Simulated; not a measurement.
Charge is removed step by step from the 6d level of Rf+, starting from [Rn] 5f14 6d1 7s2. All-electron calculation, scalar-relativistic Kohn-Sham, BLYP, spin-unpolarised, spherical densities, point nucleus. Program: a radial shooting solver on a logarithmic mesh with Libxc functionals.

removed (e),E - E(0) (eV),eigenvalue (eV),E minus straight line (eV)
0,0.000,-9.275,0.000
0.1,0.969,-10.102,-0.392
0.2,2.021,-10.943,-0.700
0.3,3.157,-11.799,-0.923
0.4,4.380,-12.669,-1.061
0.5,5.691,-13.552,-1.110
0.6,7.090,-14.448,-1.071
0.7,8.580,-15.357,-0.942
0.8,10.161,-16.278,-0.721
0.9,11.835,-17.210,-0.407
1,13.603,-18.154,0.000

Removing the whole electron costs 13.603 eV by Delta-SCF, against 9.275 eV from minus the eigenvalue at the starting occupation. Slater's transition state (half an electron removed) gives 13.552 eV. Integrating minus the eigenvalue over the occupation (Janak's theorem) gives 13.606 eV. In this scalar-relativistic scheme the density is built from large components alone, so the theorem holds only approximately. The mean slope of the eigenvalue, de/dn, is 8.88 eV per electron. Ionisation energy of Rf+ in the NIST Atomic Spectra Database: 14.35 eV (theoretical).

Beside tabulated values, note that spin-unpolarised runs miss the spin-polarisation part of the exchange energy of open shells, and scalar-relativistic runs lack spin-orbit coupling.

Run times: 11 timed runs behind this took 0.27 to 0.28 s of wall time each (median 0.28 s), on one thread (processor not recorded).
